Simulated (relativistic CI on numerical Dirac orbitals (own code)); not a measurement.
**What each ingredient does to the levels of Fm43+**

Base calculation: Dirac-Coulomb-Breit CI, KLI orbitals optimised for each configuration, model QED (radiative potential, 1s self-energy scaled to tabulated hydrogen-like ionisation energies), unscaled Slater integrals.

Configuration list (outside the closed core [Ar] 3d10): 4s²4p⁶4d¹⁰4f¹¹, 4s²4p⁶4d⁹4f¹², 4s²4p⁶4d¹⁰4f¹⁰5s, 4s²4p⁶4d⁸4f¹³, 4s²4p⁶4d¹⁰4f⁹5s², 4s²4p⁶4d¹⁰4f¹⁰5p, 4s²4p⁵4d¹⁰4f¹², 4s²4p⁶4d¹⁰4f⁹5s5p, 4s²4p⁶4d¹⁰4f¹⁰5d, 4s²4p⁶4d⁹4f¹¹5s, 4s²4p⁶4d¹⁰4f⁹5p², 4s²4p⁶4d⁹4f¹⁰5s², 4s²4p⁴4d¹⁰4f¹³, 4s4p⁶4d¹⁰4f¹², 4s²4p⁵4d⁹4f¹³, 4s²4p⁶4d¹⁰4f¹⁰6s, 4p⁶4d¹⁰4f¹³, 4s4p⁶4d⁹4f¹³, 4s4p⁶4d¹⁰4f¹¹5s, 4s4p⁵4d¹⁰4f¹³, 4p⁶4d¹⁰4f¹²5s, 4p⁶4d¹⁰4f¹²5p. Levels of other configurations are missing.

Variants: (1) Breit term removed; (2) configuration mixing switched off. Shifts of the energy above 4s²4p⁶4d¹⁰4f¹¹ ⁴I°15/2, in cm⁻¹, for the lowest level and the first level of each name with at least 55 % of one term (blank where a level changes its place among those of its configuration and J or its character, or is not in the variant):

```
                 Level    Base    Δ(1)   Δ(2)
4s²4p⁶4d¹⁰4f¹¹ ⁴I°15/2       0       0      0
 4s²4p⁶4d¹⁰4f¹¹ ²D°5/2  114030   -5545  +6134
4s²4p⁶4d¹⁰4f¹¹ ⁴I°13/2  149246   +3538   -108
 4s²4p⁶4d¹⁰4f¹¹ ⁴F°7/2  200981    +364  +2857
4s²4p⁶4d¹⁰4f¹¹ ²K°15/2  209761   +5398    +68
 4s²4p⁶4d¹⁰4f¹¹ ⁴G°9/2  225498    +455  +2955
 4s²4p⁶4d¹⁰4f¹¹ ²P°1/2  243353    -809  +6904
4s²4p⁶4d¹⁰4f¹¹ ²I°13/2  250873   +4748  +1736
4s²4p⁶4d¹⁰4f¹¹ ²L°17/2  266986   +7718   -842
 4s²4p⁶4d¹⁰4f¹¹ ⁴D°7/2  268806    -423  +4417
4s²4p⁶4d¹⁰4f¹¹ ⁴I°11/2  320956   +7337   +973
 4s²4p⁶4d¹⁰4f¹¹ ²G°7/2  347201   +1267  +4213
4s²4p⁶4d¹⁰4f¹¹ ²K°13/2  386388   +9648  +1080
4s²4p⁶4d¹⁰4f¹¹ ²L°15/2  415312  +11239   -586
```

At this charge energies of transitions that change n are usually good to better than 1 %, and those within a shell (Δn = 0) to a few per cent.

Ionisation energy from the two ground configurations alone: base 2131.84 eV; Breit term removed 2132.3 eV. The NIST ASD value (theoretical) is 2030 eV. The gap of more than 2 % comes from missing correlation, or from a tabulated value that is itself an estimate.

LS names give the leading component of a level, which can be under half, so a name can repeat, a term be missing and a line seem to break the LS rules.

Time and hardware: 3 timed runs behind this took 9.7 to 11 s of wall time each, on one thread (processor not recorded).
